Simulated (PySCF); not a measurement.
Species: C₇H₁₃P.
SMILES: `CC#CPCC(C)C`

Torsions of this conformer, `[CH3:1][C:2]#[C:3][PH:4][CH2:5][CH:6]([CH3:7])[CH3:8]`: C3–P4–C5–C6 -92°, P4–C5–C6–C7 61°.

The closed-shell ground state was solved at several levels (PySCF, density fitting, gas phase, non-relativistic). One conformer (not necessarily the lowest) at the PBE0-D3(BJ)/def2-SVP geometry, without solvent, vibrations or thermal averaging.

```
             level  basis functions  total energy (Eh)  HOMO (eV)  LUMO (eV)  gap (eV)  dipole (D)
     PBE0/pcSseg-1              208          -615.3448      -6.45       0.18      6.63        1.59
CAM-B3LYP/pcSseg-1              208          -615.6589      -7.70       1.29      8.99        1.52
```

Question: What might wB97X-D/def2-SVPD (268 basis functions) give for the same quantities?

Answer: Total energy -615.4791 Eh, HOMO -8.23 eV, LUMO 1.84 eV, gap 10.07 eV, dipole 1.61 D.

Question: Over all these levels, which gives the widest orbital gap and which the narrowest?

Answer: wB97X-D/def2-SVPD (range-separated hybrid) has the widest, 10.07 eV, and PBE0/pcSseg-1 (global hybrid, 25 % exact exchange) the narrowest, 6.63 eV. Functional and basis both differ between the two, so the spread mixes both effects.

Question: How far do the dipole and the HOMO energy spread over the levels?

Answer: The dipole runs from 1.52 to 1.61 D (mean 1.58 D) and the HOMO from -8.23 to -6.45 eV.

Note: wB97X-D ran without an empirical dispersion term, which enters the total energy and its gradient alone.

Wall times with 21 atoms in the input: CAM-B3LYP/pcSseg-1 NMR shielding, 46 s; PBE0/pcSseg-1 NMR shielding, 49 s; TDDFT wB97X-D/def2-SVPD, 4.5 min. They ran on one thread of Arm Neoverse V1. Each time covers all that its run computed. The hosts were shared with other jobs, which can slow a run.
